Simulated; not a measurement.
Reaction (cleavage of the Si–Ge bond): `C[SiH](C)[GeH3]` + `BO` → `BO[SiH](C)C` + GeH₄

Isolated molecules relaxed with PBE0-D4/def2-TZVP; ΔE leaves out vibrations. CBS: MP2 limit from def2 TZ/QZ plus the TZ coupled-cluster correction, frozen cores. This one scheme is used for every species. DFT in def2-TZVPP. For Ge outer-core shells are correlated without core-valence functions, which leaves a few kJ/mol of doubt a bond. Scalar relativity is left out up to krypton. One conformer a species, not always the lowest.

```tsv
level	ΔE (kcal/mol)
PBE	-14.7
MP2/def2-QZVPP	-19.9
```

**Question.** What does CCSD(T)/CBS give? (Estimate.)

**Answer.** Computed: -19.1 kcal/mol. The listed levels differ from it by 4.4, -0.8 kcal/mol.

Largest T1 diagnostic among the species: 0.014.

From PBE to PBE0 (25 % exact exchange), in def2-TZVPP and without D4, ΔE moves by −1.6 kcal/mol. In def2-TZVPP, CCSD(T) changes the Hartree–Fock value by +6.1 kcal/mol (the triples alone add +0.7 kcal/mol) and MP2 changes it by +5.6 kcal/mol.

CCSD(T)/CBS has its own doubt, a few kJ/mol and more with outer-core shells, so smaller differences from it don't rank the levels.

Wall times of runs on species here: CCSD(T)/def2-QZVPP single point (2 runs), 33 to 37 s each. They ran on 2 threads (processor not recorded). Development build of the program.
